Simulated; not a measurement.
Values are calculated unless marked as measured or tabulated.
Rf3+, 101 electrons, occupied as [Rn] 5f14 6d1 (not the ground configuration). Level of theory: scalar-relativistic Kohn-Sham, r2SCAN, spin-unpolarised, spherical densities, finite nucleus; meta-GGA in the generalised Kohn-Sham scheme; Fermi nuclear charge, rms radius 5.95 fm (estimated from 0.836 A^(1/3) + 0.57 fm) (a radial shooting solver on a logarithmic mesh with Libxc functionals).

Unscreened Slater integrals over Kohn-Sham orbitals (hartree).

integral,value
"F0(6d,6d)",0.42245
"F2(6d,6d)",0.22543
"F4(6d,6d)",0.15028
"F0(6d,5f)",0.52634
"F2(6d,5f)",0.15826
"F4(6d,5f)",0.080247
"G1(6d,5f)",0.072069
"G3(6d,5f)",0.057903
"G5(6d,5f)",0.044718
"F0(6d,6p)",0.49093
"F2(6d,6p)",0.23485
"G1(6d,6p)",0.25797
"G3(6d,6p)",0.16185
"F0(6d,6s)",0.51431
"G2(6d,6s)",0.11983
"F0(5f,5f)",0.97361
"F2(5f,5f)",0.48571
"F4(5f,5f)",0.31883
"F6(5f,5f)",0.23486
"F0(5f,6p)",0.72425
"F2(5f,6p)",0.30341
"G2(5f,6p)",0.17692
"G4(5f,6p)",0.13375
"F0(5f,6s)",0.85161
"G3(5f,6s)",0.24697
"F0(6p,6p)",0.62654
"F2(6p,6p)",0.34345
"F0(6p,6s)",0.68901
"G1(6p,6s)",0.41585
"F0(6s,6s)",0.78598

Derived for the open shells (J is the average intra-shell exchange parameter used in DFT+U). 6d: Racah B = F2/49 - 5 F4/441 = 0.002897 hartree, C = 35 F4/441 = 0.01193 hartree, C/B = 4.12, F4/F2 = 0.667, J = (F2 + F4)/14 = 0.02684 hartree.

Run time: the calculation behind this took 0.16 s of wall time on one thread (processor not recorded).
